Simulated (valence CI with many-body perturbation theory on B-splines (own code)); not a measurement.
Results of a calculation; reference values are marked as such.
# Og⁸⁵⁺: magnetic and hyperfine properties of the levels

Method: valence CI with perturbative core correlation (CI+MBPT): five valence electrons over a frozen Dirac-Fock core [Ar] 3d10, radial functions for each j: 11 s, 11 p, 10 d, 8 f, 5 g, 2 h, with the one-electron correlation potential Σ1, the two-electron term Σ2, the three-electron term Σ3, Breit, model QED; selected CI, second order for the rest, scaled by the run's own slope (own B-spline code, finite nucleus).

The last digits are not significant, and no measured levels were compared; by estimate large intervals hold to a few tenths of a per cent, small ones and those within an open d or f shell to about a per cent. Among the levels kept, up to 2300 cm⁻¹ of a level comes from second order outside the variational space, and about a tenth of that is noise between levels of different J, which matters for small intervals. The start configuration was taken from a lighter ion of the sequence.

A/g_I is the dipole constant over the nuclear g factor μ/I (μ in nuclear magnetons, uniformly magnetised nucleus), B/Q the quadrupole constant per barn. Both hold the static response of the core; the bare values leave it out. Large factors of s and p1/2 electrons are usually good to 5 to 10 %; those of open d and f shells near neutrality can be off by tens of per cent, and small factors of p3/2, d and f electrons come from cancelling terms and can be off by a factor of two or in sign, in half-filled shells by more. B is blank for J = 1/2, where it vanishes, and for nearly pure S terms. Energies count from the lowest level.

Levels are named by their leading jj configuration (3d3/2^4 stands for four electrons in 3d with j = 3/2), which in mixed levels can hold well under half, so a name can repeat and another be missing. Letters in brackets count levels of one name in rising energy.

```csv
Level,E (eV),g,A/g_I (MHz),A/g_I bare,B/Q (MHz/b),B/Q bare
(4s^2 4p1/2^2 4p3/2) J=3/2,0.0,1.321,360000,345000,906000,887000
(4s^2 4p1/2^2 4d3/2) J=3/2,323.7,0.780,199000,199000,178000,175000
(4s^2 4p1/2^2 4d5/2) J=5/2,558.5,1.186,67100,67600,133000,129000
(4s^2 4p1/2^2 4f5/2) J=5/2,899.1,0.841,36200,43500,29800,23700
(4s^2 4p1/2^2 4f7/2) J=7/2,975.6,1.129,21900,23900,23300,12200
(4s^2 4p1/2 4p3/2^2) J=3/2,1299.3,1.453,-2730000,-2680000,28300,27700
(4s^2 4p1/2 4p3/2^2) J=5/2,1308.1,1.182,3460000,3370000,3890,3910
(4s^2 4p1/2 4p3/2^2) J=1/2,1321.7,0.640,1.58e+07,1.55e+07,,
(4s 4p1/2^2 4p3/2^2) J=5/2,1524.8,1.450,6690000,6520000,80000,78400
(4s 4p1/2^2 4p3/2^2) J=1/2,1554.1,1.987,3.15e+07,3.07e+07,,
(4s 4p1/2^2 4p3/2^2) J=3/2,1555.4,1.177,-5740000,-5610000,-51500,-50500
(4s^2 4p1/2 4p3/2 4d3/2) J=5/2 [a],1619.8,0.955,2610000,2550000,-74600,-72500
(4s^2 4p1/2 4p3/2 4d3/2) J=3/2 [a],1622.0,0.880,2450000,2390000,-530000,-519000
(4s^2 4p1/2 4p3/2 4d3/2) J=1/2 [a],1622.3,0.186,6970000,6820000,,
(4s^2 4p1/2 4p3/2 4d3/2) J=7/2,1630.0,0.999,2500000,2440000,1070000,1050000
(4s^2 4p1/2 4p3/2 4d3/2) J=5/2 [b],1658.8,1.128,-1100000,-1070000,985000,964000
(4s^2 4p1/2 4p3/2 4d3/2) J=3/2 [b],1662.8,1.176,-117000,-118000,76100,73900
(4s^2 4p1/2 4p3/2 4d3/2) J=1/2 [b],1664.6,1.662,4820000,4700000,,
(4s^2 4p1/2 4p3/2 4d5/2) J=7/2 [a],1839.5,1.300,-1560000,-1530000,972000,950000
(4s 4p1/2^2 4p3/2 4d3/2) J=5/2 [a],1844.9,1.226,5040000,4910000,319000,312000
(4s 4p1/2^2 4p3/2 4d3/2) J=3/2 [a],1845.7,1.226,2050000,2000000,23500,22300
(4s 4p1/2^2 4p3/2 4d3/2) J=1/2 [a],1846.8,2.236,1.64e+07,1.60e+07,,
(4s^2 4p1/2 4p3/2 4d5/2) J=9/2,1849.8,1.170,1920000,1870000,1030000,1010000
(4s^2 4p1/2 4p3/2 4d5/2) J=3/2 [a],1853.6,1.312,-3030000,-2960000,-377000,-369000
(4s 4p1/2^2 4p3/2 4d3/2) J=7/2,1855.8,1.199,4850000,4730000,1070000,1040000
(4s^2 4p1/2 4p3/2 4d5/2) J=5/2 [a],1857.3,1.094,3070000,3000000,-655000,-642000
(4s 4p1/2^2 4p3/2 4d3/2) J=3/2 [b],1873.0,1.005,2730000,2660000,-483000,-473000
(4s^2 4p1/2 4p3/2 4d5/2) J=5/2 [b],1873.2,1.296,-1860000,-1820000,-45600,-45100
(4s^2 4p1/2 4p3/2 4d5/2) J=7/2 [b],1877.3,1.133,2390000,2330000,-104000,-102000
(4s 4p1/2^2 4p3/2 4d3/2) J=5/2 [b],1879.8,0.927,-2560000,-2500000,616000,604000
(4s 4p1/2^2 4p3/2 4d3/2) J=1/2 [b],1882.0,0.539,5630000,5500000,,
(4s^2 4p1/2 4p3/2 4d5/2) J=3/2 [b],1882.5,0.934,5130000,5020000,93800,91600
(4s^2 4p1/2 4p3/2 4d5/2) J=1/2,1884.0,1.218,-5280000,-5150000,,
(4s^2 4p1/2 4d3/2^2) J=5/2,1950.5,0.754,3220000,3150000,36300,35500
(4s^2 4p1/2 4d3/2^2) J=1/2,1986.7,0.638,1.57e+07,1.54e+07,,
(4s^2 4p1/2 4d3/2^2) J=3/2,1994.9,0.804,-2910000,-2840000,-16100,-15800
(4s 4p1/2^2 4p3/2 4d5/2) J=9/2,2061.1,1.321,3740000,3650000,1040000,1010000
(4s 4p1/2^2 4p3/2 4d5/2) J=5/2 [a],2080.0,1.354,6120000,5980000,-530000,-520000
(4s 4p1/2^2 4p3/2 4d5/2) J=7/2 [a],2088.7,1.250,1320000,1290000,592000,579000
(4s 4p1/2^2 4p3/2 4d5/2) J=3/2 [a],2091.9,1.105,-4200000,-4100000,-523000,-512000
```

Time and hardware: a run of the calculation behind this took 4.3 min on one thread of Arm Neoverse V1. The host was shared with other jobs.
